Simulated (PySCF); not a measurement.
FSr (SMILES [F][Sr+]), charge +1, singlet, at a GFN2-xTB geometry (such geometries of metal compounds can be far from the true shape) (core potentials on Sr); HF/def2-SV(P) (PySCF).

This input is right and runs as meant.

The PySCF input:
```python
from pyscf import gto, scf

mol = gto.Mole()
mol.atom = '''
    Sr   -0.000000   -0.000000   -0.412927
    F     0.000000    0.000000    1.743470
'''
mol.basis = 'def2-sv(p)'
mol.ecp = {'Sr': 'def2-sv(p)'}
mol.charge = 1
mol.spin = 0
mol.verbose = 4
mol.build()

mf = scf.RHF(mol)
mf.kernel()
mf.analyze()
```

It converges to -129.57663 Eh.

Edit:
```diff
 mol.charge = 1
-mol.spin = 0
+mol.spin = 2
 mol.build()
-mf = scf.RHF(mol)
+mf = scf.UHF(mol)
 mf.kernel()
```

Question: What does the program do after this edit?

Answer: The spin was typed as 2, another state of the same parity. The run ends without an error, but with the wrong result: -129.40928 Eh against -129.57663 Eh for the correct input (105.0 kcal/mol). Signs: electrons (alpha, beta) 10, 8 in place of 9, 9; <S^2> 2.00 in place of 0.00.

Edit:
```diff
 mf = scf.RHF(mol)
+mf.max_cycles = 200
+mf.conv_tol = 1e-2
 mf.kernel()
```

Question: Predict the outcome of the edited job.

Answer: mf.max_cycles is no attribute (max_cycle is), and conv_tol is loose. The run ends without an error and gives nearly the same energy, 17.6 µEh from the correct input's -129.57663 Eh.

Edit:
```diff
 mol.atom = '''
-    Sr   -0.000000   -0.000000   -0.412927
-    F     0.000000    0.000000    1.743470
+Sr   -0.00000000   -0.00000000   -0.41292721
+F     0.00000000    0.00000000    1.74347045
+F     0.00000000    0.00000000    1.74347045
 '''
```

Question: What does the program do after this edit?

Answer: The line of atom 2 was pasted twice. The program stops before any SCF cycle: `RuntimeError: Electron number 27 and spin 0 are not consistent`.

Edit:
```diff
 mol.basis = 'def2-sv(p)'
-mol.ecp = {'Sr': 'def2-sv(p)'}
 mol.charge = 1
```

Question: Predict the outcome of the edited job.

Answer: The core potential that belongs to the basis was left out. The run doesn't converge: `SCF not converged.`.
